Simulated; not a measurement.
Compare A (`CO[SiH](O)S`) with its isomer B (`OC(S)O[SiH3]`).

Computed with an electronic-structure code on PBE0-D4/def2-TZVP structures; ΔE is electronic, products minus reactants. CCSD(T)/CBS adds triple-zeta CCSD(T) − MP2 to the extrapolated MP2 energy (def2 sets, frozen cores). Functionals use def2-TZVPP. B3LYP here is the variant with VWN-RPA as its local correlation; programs differ in this. One conformer a species, not always the lowest.

A:

```xyz
11

C     1.694    0.324    0.256
O     0.547   -0.485    0.397
Si   -0.806   -0.321   -0.508
O    -1.829   -1.476    0.025
S    -1.718    1.590   -0.340
H     2.139    0.217   -0.739
H     1.456    1.380    0.422
H     2.426    0.007    1.000
H    -0.483   -0.448   -1.950
H    -1.420   -2.219    0.473
H    -2.007    1.431    0.964
```

B:

```xyz
11

O    -0.648    1.425    1.581
C    -0.740    0.421    0.635
S    -1.369    1.125   -0.919
O     0.503   -0.195    0.518
Si    0.949   -1.173   -0.749
H    -0.097    1.086    2.295
H    -1.492   -0.333    0.911
H    -0.416    2.070   -1.000
H     2.104   -1.938   -0.223
H    -0.159   -2.095   -1.111
H     1.364   -0.392   -1.938
```

(1) Which is lower in electronic energy at CCSD(T)/CBS, and by how much? (Best estimate.)

(2) Give E(B) − E(A) in kcal/mol with PBE-D4, B3LYP, B2PLYP, HF/def2-TZVPP, CCSD(T)/def2-TZVPP, r2SCAN-D4, B3LYP-D4. (Best estimate.)

Largest T1 diagnostic: 0.012.

## Answers

(1) Computed: A, by 66.0 kcal/mol.

(2) Computed: PBE-D4 61.4, B3LYP 64.7, B2PLYP 65.8, HF/def2-TZVPP 67.6, CCSD(T)/def2-TZVPP 64.7, r2SCAN-D4 65.0, B3LYP-D4 64.4. None reverses the order clearly.

From PBE to PBE0 (25 % exact exchange), in def2-TZVPP and without D4, E(B) − E(A) moves by +2.1 kcal/mol.

Wall-clock times of runs on species here (11 atoms): PBE-D4/def2-TZVPP single point (2 runs), 2.3 to 2.8 s each; PBE0-D4/def2-TZVPP single point (2 runs), 3.6 s each; r2SCAN-D4/def2-TZVPP single point (2 runs), 3.7 to 6 s each; PBE0-D4/def2-TZVP relaxation (2 runs), 39 s to 2.1 min each; CCSD(T)/def2-TZVPP single point (2 runs), 2 to 3.3 min each; PBE0-D4/def2-TZVP vibrational analysis, 2.9 min. They ran on 4 threads of Arm Neoverse V1 or virtual AMD Turin. The hosts were shared, and the program was a development build.
